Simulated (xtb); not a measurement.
xtb input (GFN2-xTB):

```bash
xtb mol.xyz --gfn 2 --sp --chrg 1 --uhf 0
```
mol.xyz:
```
4

C     -0.97869676    -0.02312708    -0.11952143
F     -1.53614924    -0.66730619     0.88977126
F     -1.44889541     1.20920506    -0.18780349
Br     0.93535950    -0.13538078    -0.16001661
```

End of the output:

```
         :::::::::::::::::::::::::::::::::::::::::::::::::::::
         ::                     SUMMARY                     ::
         :::::::::::::::::::::::::::::::::::::::::::::::::::::
         :: total energy             -15.046618435024 Eh    ::
         :: gradient norm              0.131387154436 Eh/a0 ::
         :: HOMO-LUMO gap              1.335313786935 eV    ::
         ::.................................................::
         :: SCC energy               -15.077687770430 Eh    ::
         :: -> isotropic ES            0.173190983540 Eh    ::
         :: -> anisotropic ES          0.006561682977 Eh    ::
         :: -> anisotropic XC         -0.005549733738 Eh    ::
         :: -> dispersion             -0.001525672306 Eh    ::
         :: repulsion energy           0.031069335406 Eh    ::
         :: add. restraining           0.000000000000 Eh    ::
         :: total charge               1.000000000000 e     ::
         :::::::::::::::::::::::::::::::::::::::::::::::::::::

           -------------------------------------------------
          |                Property Printout                |
           -------------------------------------------------

    * Orbital Energies and Occupations

         #    Occupation            Energy/Eh            Energy/eV
      -------------------------------------------------------------
         1        2.0000           -1.1920668             -32.4378
         2        2.0000           -1.1815549             -32.1517
         3        2.0000           -1.1383255             -30.9754
         4        2.0000           -0.9636135             -26.2213
         5        2.0000           -0.9244858             -25.1565
         6        2.0000           -0.9201262             -25.0379
         7        2.0000           -0.9101319             -24.7659
         8        2.0000           -0.8540238             -23.2392
         9        2.0000           -0.8457918             -23.0152
        10        2.0000           -0.8281062             -22.5339
        11        2.0000           -0.7762382             -21.1225
Note: The following floating-point exceptions are signalling: IEEE_DENORMAL
normal termination of xtb
        12        2.0000           -0.7562691             -20.5791 (HOMO)
        13                         -0.7071972             -19.2438 (LUMO)
        14                         -0.5422658             -14.7558
        15                         -0.3201186              -8.7109
        16                         -0.2907735              -7.9124
        17                         -0.2843999              -7.7389
        18                         -0.2825020              -7.6873
        19                         -0.1669348              -4.5425
        20                         -0.1371945              -3.7333
        21                          0.0869918               2.3672
      -------------------------------------------------------------
                  HL-Gap            0.0490719 Eh            1.3353 eV
             Fermi-level           -0.7317331 Eh          -19.9115 eV

     #   Z          covCN         q      C6AA      α(0)
     1   6 C        2.485     0.442    19.764     7.260
     2   9 F        0.830     0.074     8.759     3.496
     3   9 F        0.830     0.074     8.759     3.496
     4  35 Br       1.004     0.411   174.079    21.273

 Mol. C6AA /au·bohr⁶  :        545.938250
 Mol. C8AA /au·bohr⁸  :      23224.834434
 Mol. α(0) /au        :         35.525663

Wiberg/Mayer (AO) data.
largest (>0.10) Wiberg bond orders for each atom

 ---------------------------------------------------------------------------
     #   Z sym  total        # sym  WBO       # sym  WBO       # sym  WBO
 ---------------------------------------------------------------------------
     1   6 C    3.857 --     4 Br   1.387     3 F    1.235     2 F    1.235
     2   9 F    1.507 --     1 C    1.235     4 Br   0.165     3 F    0.106
     3   9 F    1.507 --     1 C    1.235     4 Br   0.165     2 F    0.106
     4  35 Br   1.717 --     1 C    1.387     3 F    0.165     2 F    0.165
 ---------------------------------------------------------------------------

Topologies differ in total number of bonds
Writing topology from bond orders to xtbtopo.mol

molecular dipole:
                 x           y           z       tot (Debye)
 q only:       -0.506      -0.049      -0.127
   full:       -0.494      -0.159      -0.317       1.545
molecular quadrupole (traceless):
                xx          xy          yy          xz          yz          zz
 q only:        3.564      -0.511      -1.593      -0.484      -0.269      -1.971
  q+dip:        3.861       0.004      -2.260       0.526       0.528      -1.601
   full:        4.233       0.188      -2.772       0.943       1.051      -1.460

           -------------------------------------------------
          | TOTAL ENERGY              -15.046618435024 Eh   |
          | GRADIENT NORM               0.131387154436 Eh/α |
          | HOMO-LUMO GAP               1.335313786935 eV   |
           -------------------------------------------------

------------------------------------------------------------------------
------------------------------------------------------------------------
 total:
 SCF:
```

This state (charge 1, singlet) is run at the relaxed geometry of the species with charge 0 and multiplicity 2.
